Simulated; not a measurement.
The same ligand exchange along the group F, Cl, Br.

Computed with an electronic-structure code on PBE0-D4/def2-TZVP structures; ΔE is electronic, products minus reactants. CCSD(T)/CBS adds triple-zeta CCSD(T) − MP2 to the extrapolated MP2 energy (def2 sets, frozen cores). This one scheme is used for every species. Functionals use def2-TZVPP. For Br outer-core shells are correlated without core-valence functions, which leaves a few kJ/mol of doubt a bond. Scalar relativity is left out up to krypton. One conformer a species, not always the lowest.

```
                                                 reaction  PBE-D4 (kcal/mol)  r2SCAN-D4 (kcal/mol)
 `[F][Al]([SH])[SH]` + CH₃OH → `C[O][Al]([SH])[SH]` + H–F               11.6                  12.1
`[SH][Al]([SH])[Cl]` + CH₃OH → `C[O][Al]([SH])[SH]` + HCl                7.9                   7.3
`[SH][Al]([SH])[Br]` + CH₃OH → `C[O][Al]([SH])[SH]` + HBr                7.4                   6.6
```

Task: Give the CCSD(T)/CBS values in the same order. (Estimate.)

Result: The calculation gave: 11.2, 7.2, 7.3 kcal/mol.

Largest T1 diagnostic: 0.012, for `C[O][Al]([SH])[SH]`.

Wall-clock times of runs on species here (2 to 10 atoms): PBE-D4/def2-TZVPP single point (8 runs), 0.2 to 3.8 s each; PBE0-D4/def2-TZVP vibrational analysis (7 runs), 1.2 s to 2.5 min each. They ran on 2 to 4 threads of AMD EPYC 7R13 or Arm Neoverse V1 (where recorded). Some hosts were shared, so the times are rough. The program was a development build.
